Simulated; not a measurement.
Consider the isomerisation: `C[B]([SiH3])[SnH3]` → `[BH2][SnH]([CH3])[SiH3]`.

Gas-phase electronic energies from the program, PBE0-D4/def2-TZVP geometries. CBS: MP2 limit from def2 TZ/QZ plus the TZ coupled-cluster correction, frozen cores. Functionals use def2-TZVPP. Elements past krypton have def2 core potentials. For Sn outer-core shells are correlated without core-valence functions, which leaves a few kJ/mol of doubt a bond.

```
                  species  r2SCAN energy (Eh)
     `C[B]([SiH3])[SnH3]`          -572.14549
`[BH2][SnH]([CH3])[SiH3]`          -572.14733
```

Work out ΔE.

ΔE = (-572.14733) − (-572.14549) = -0.00184 Eh = -1.2 kcal/mol. CCSD(T)/CBS gives -4.4 kcal/mol.

Largest T1 diagnostic among the species: 0.014.

Wall times of runs on species here: CCSD(T)/def2-TZVPP single point (2 runs), 2.7 to 5.5 min each. They ran on 4 threads of Arm Neoverse V1 or Intel Xeon Platinum 8559C. Shared hosts; development build.
